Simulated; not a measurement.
Reactions of C$_{4}$H$_{10}$FIn, SMILES `C[CH2][In]([F])[CH2]C`.

Isolated molecules relaxed with PBE0-D4/def2-TZVP; ΔE leaves out vibrations. CBS: MP2 limit from def2 TZ/QZ plus the TZ coupled-cluster correction, frozen cores. This one scheme is used for every species, atoms too. DFT in def2-TZVPP. B3LYP here is the variant with VWN-RPA as its local correlation; programs differ in this. No spin–orbit coupling; open shells (•) take unrestricted orbitals. Spin–orbit coupling would lower the free atoms: a little for C, F; strongly for In. Elements past krypton have def2 core potentials. Bonds to In, Sb, Zr are less sure, by a few kJ/mol each and by 10 to 20 or more in all where they break to atoms, as the def2 sets lack core-valence functions. Each species was taken in one conformer, which may not be the lowest.

| reaction | MP2/CBS(def2) (kJ/mol) | CCSD/CBS(def2) (kJ/mol) | PBE-D4 (kJ/mol) | B3LYP-D4 (kJ/mol) |
| --- | --- | --- | --- | --- |
| `C[CH2][In]([F])[CH2]C` → `C[CH2][InH][F]` + `C=C` | 145 | 125 | 132 | 116 |
| `C[CH2][In]([F])[CH2]C` + `CC[O][Zr]([OH])([OH])[O]CC` → `CC[O][Zr]([OH])([O]CC)[O]CC` + `C[CH2][InH][F]` | 65 | 53 | 45 | 41 |
| `C[CH2][In]([F])[CH2]C` + `O=CO` → `CCOC=O` + `C[CH2][InH][F]` | 62 | 49 | 47 | 41 |
| `C[CH2][In]([F])[CH2]C` + `C=CC(=O)OCC` → `C=CC(=O)OCCCC` + `C[CH2][InH][F]` | 28 | 21 | 21 | 19 |
| `C[CH2][In]([F])[CH2]C` + HCl → `C[CH2][In]([F])[Cl]` + `CC` | -140 | -144 | -140 | -148 |
| `C[CH2][In]([F])[CH2]C` + H₂S → `C[CH2][In]([F])[SH]` + `CC` | -115 | -115 | -116 | -119 |
| `C[CH2][In]([F])[CH2]C` → 4 C• + F• + 10 H• + In• | 5963 | 5827 | 5976 | 5869 |
| `C[CH2][In]([F])[CH2]C` + H–F → `C[CH2][In]([F])[F]` + `CC` | -76 | -85 | -88 | -95 |
| `C[CH2][In]([F])[CH2]C` + H₂ → `C[CH2][InH][F]` + `CC` | -27 | -44 | -41 | -47 |
| `C[CH2][In]([F])[CH2]C` + `[CH3][SbH][OH]` → `CC[O][SbH][CH3]` + `C[CH2][InH][F]` | 72 | 61 | 55 | 49 |

(1) Give the CCSD(T)/CBS values in the same order. (An estimate is asked.)

Largest T1 diagnostic: 0.016, for `O=CO`.

Results:

(1) The calculation gave: 128, 54, 51, 22, -141, -114, 5902, -82, -37, 62 kJ/mol.

Wall-clock times of runs on species here (2 to 27 atoms): PBE0-D4/def2-TZVPP single point (19 runs), 0.05 to 14 s each on 2 to 11 threads, plus one NVIDIA H100 GPU for 6 of the runs; PBE0-D4/def2-TZVP vibrational analysis (13 runs), 0.15 s to 6.2 min each on 2 to 4 threads, plus one NVIDIA H100 GPU for one of the runs. They ran on various AMD EPYC and Arm Neoverse processors (where recorded). Some hosts and some GPUs were shared, and the program was a development build.
